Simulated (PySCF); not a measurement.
# Distorted geometries of [Ce(MeOH)2]3+

[Ce(MeOH)2]3+ (singlet in the valence; each metal's 4f electrons, 1 of them, lie in its core potential, out of spins and levels). PySCF 2.14.0, RKS TPSS, Ce lcecp-1-SVP with ECP47, O def2-SVP, H def2-SVP, C def2-SVP; non-relativistic Hamiltonian with scalar-relativistic core potentials where named; density fitting; no spin-orbit coupling. Relaxed geometry:

```xyz
13

Ce    1.2590    0.0000    0.0000
O     0.0244    0.4552    1.8786
H    -0.9679    0.4128    1.9195
C     0.4597    0.8762    3.3262
H     0.0549    0.0993    3.9930
H     1.5598    0.8929    3.3201
H     0.0225    1.8735    3.4870
O     0.0244   -0.4552   -1.8786
H    -0.9679   -0.4128   -1.9195
C     0.4597   -0.8762   -3.3262
H     0.0549   -0.0993   -3.9930
H     1.5598   -0.8929   -3.3201
H     0.0225   -1.8735   -3.4870
```

Question: Order these distorted geometries by energy above the relaxed one, lowest first.
A.
```xyz
13

Ce    1.3052    0.0129    0.2721
O     0.2421    0.4648    1.8539
H    -1.0315    0.3032    1.6992
C     0.4654    0.7998    3.2971
H    -0.0375    0.3748    4.0141
H     1.6923    0.9661    3.1929
H    -0.0685    1.8133    3.5852
O     0.0833   -0.4345   -1.8317
H    -1.0988   -0.5061   -1.9821
C     0.4590   -0.8796   -3.5809
H     0.1245   -0.1033   -3.8281
H     1.5645   -0.9527   -3.3125
H    -0.1341   -1.8588   -3.3793
```
B.
```xyz
13

Ce    1.4124   -0.1048    0.0773
O     0.0694    0.3649    1.9884
H    -1.0787    0.3704    1.9944
C     0.6033    0.7953    3.2044
H    -0.1165    0.0600    3.9502
H     1.4801    0.9405    3.4325
H     0.0543    2.0522    3.5757
O    -0.0457   -0.6114   -1.9115
H    -0.9221   -0.4231   -2.0171
C     0.5067   -0.8156   -3.3346
H    -0.0236   -0.0960   -4.0747
H     1.6996   -0.7594   -3.4204
H    -0.0733   -1.7730   -3.4647
```
C.
```xyz
13

Ce    1.2231   -0.0371   -0.0213
O     0.0597    0.4381    1.9047
H    -0.9591    0.3986    1.9089
C     0.4941    0.9056    3.3066
H     0.0203    0.1205    3.9765
H     1.5553    0.9263    3.3254
H     0.0308    1.8307    3.4648
O    -0.0056   -0.4720   -1.9023
H    -0.9593   -0.4156   -1.8698
C     0.4019   -0.8650   -3.3475
H     0.0418   -0.1261   -3.9239
H     1.6064   -0.8750   -3.2884
H     0.0565   -1.8290   -3.5338
```

Answer: C (0.63 eV), B (4.29 eV), A (6.43 eV).

Question: Which forces (eV/Å) act in the one that lies 6.43 eV up?

Answer: 
```
Ce    3.32  -1.91  -7.42
O    -9.65   0.16   4.65
H     4.07   0.66   0.60
C     5.53   7.33  -3.41
H    -2.44  -5.33   4.09
H    -3.12  -0.61   1.54
H     1.39  -0.58  -1.56
O    -3.95  -0.06   0.42
H     4.64   0.46   0.98
C     5.92 -13.90   8.87
H    -5.53  12.36  -5.44
H    -1.17  -0.08  -1.57
H     1.00   1.50  -1.73
```
Forces carry noise of the integration grid, about 0.01 to 0.03 eV/Å.

No frequency check is given that shows the relaxed geometry to be a minimum. An lcecp potential fixes the number of 4f electrons, so in runs with it no electron can move into or out of that shell.

Run times: 4 timed runs behind this (inputs of 13 atoms) took 9.1 s to 8.1 min of wall time each, on 2 threads of Arm Neoverse V2. The hosts were shared with other jobs.
